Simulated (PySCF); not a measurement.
These compounds are isomers of formula C5H5F6P.

A. SMILES FC(F)(F)C1CP(C(F)(F)F)C1
B. `C=C(C)P(C(F)(F)F)C(F)(F)F`
C. `FC(F)(F)P(C1CC1)C(F)(F)F`
D. `C/C(=P\CC(F)(F)F)C(F)(F)F`

Spectrum 1. 13C{1H} NMR (computed): δ 142.0 (C), 138.5 (C), 133.4 (CH2), 24.5 (CH3).

Spectrum 2. 13C{1H} NMR (computed): δ 138.5 (C), 5.8 (CH2), 5.7 (CH).

Spectrum 3. 13C{1H} NMR (computed): δ 201.0 (C), 135.7 (C), 134.1 (C), 41.1 (CH2), 21.9 (CH3).

Spectrum 4. 13C{1H} NMR (computed): δ 142.9 (C), 137.9 (C), 43.1 (CH), 19.8 (CH2).

PySCF 2.14.0 with density-fitted response routines calculation with geometry: GFN2-xTB and shieldings: GIAO PBE0/pcSseg-1; in vacuum, relativity neglected, a single conformation, rapidly exchanging positions averaged.

Scale: 13C vs TMS (reference shieldings calculated alike). Splittings of carbon signals by F and P are missing where no couplings were computed. Shifts are as computed. Against solution values, carbons near 30 ppm lie about +3 ppm off and those near 130 ppm about +5 ppm. Of 1211 compounds with measured shifts, 218 miss one by over three times the rms of a fit or turn the order of signals round; such compounds aren't used in these exercises.

Task: Which spectrum belongs to which compound?

Result: 1–B, 2–C, 3–D, 4–A.

- Spectrum 1 (B): 4 13C signals; δC 142.0 is a fully substituted alkene carbon; δC 138.5 is a CF3 carbon.
- Spectrum 2 (C): 3 13C signals; δC 138.5 is a CF3 carbon; δC 5.8 is a three-membered-ring carbon.
- Spectrum 3 (D): 5 13C signals; δC 135.7 is a CF3 carbon; δC 134.1 is a CF3 carbon.
- Spectrum 4 (A): 4 13C signals; δC 142.9 is a CF3 carbon; δC 137.9 is a CF3 carbon.

Time and hardware: 4 timed runs behind this (PBE0/pcSseg-1 NMR shielding; inputs of 17 atoms) needed 41 s to 2.8 min of wall time each, on one thread of Arm Neoverse V1 or Arm Neoverse V2 (where recorded). Some hosts were shared with other jobs.
